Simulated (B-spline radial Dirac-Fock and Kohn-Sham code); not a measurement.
## Np⁴⁺: L3-M23M23 lines in intermediate coupling

System: the Np⁴⁺ ion, configuration [Rn] 5f3.

Method: Dirac-Fock (average of configuration) total-energy differences with a finite nucleus, the Breit interaction including its frequency dependence, and self-energy and vacuum-polarisation corrections. Computed with a B-spline atomic structure program. The two-hole levels come from diagonalising the Coulomb interaction among the jj configurations; intensities are independent-particle Coulomb rates. Kinetic energies are from the vacuum level. Correlation energy is missing from these numbers. Open outer shells are spectators and are not coupled to the holes.

| kinetic energy (eV) | J | leading jj holes (weight) | leading LS term (weight) | intensity (%) |
| --- | --- | --- | --- | --- |
| 6706.0 | 0 | M2M2 (1.00) | ³P0 (0.66) | 0.0 |
| 7649.0 | 2 | M2M3 (1.00) | ¹D2 (0.68) | 33.0 |
| 7661.5 | 1 | M2M3 (1.00) | ³P1 (1.00) | 14.5 |
| 8566.7 | 0 | M3M3 (1.00) | ¹S0 (0.66) | 12.4 |
| 8591.7 | 2 | M3M3 (1.00) | ³P2 (0.68) | 40.1 |

The strongest line, by its leading LS label ³P2, lies at 8591.7 eV. The mean weight of the leading component is 1.00 in jj and 0.73 in LS coupling, so jj labels describe these levels better.
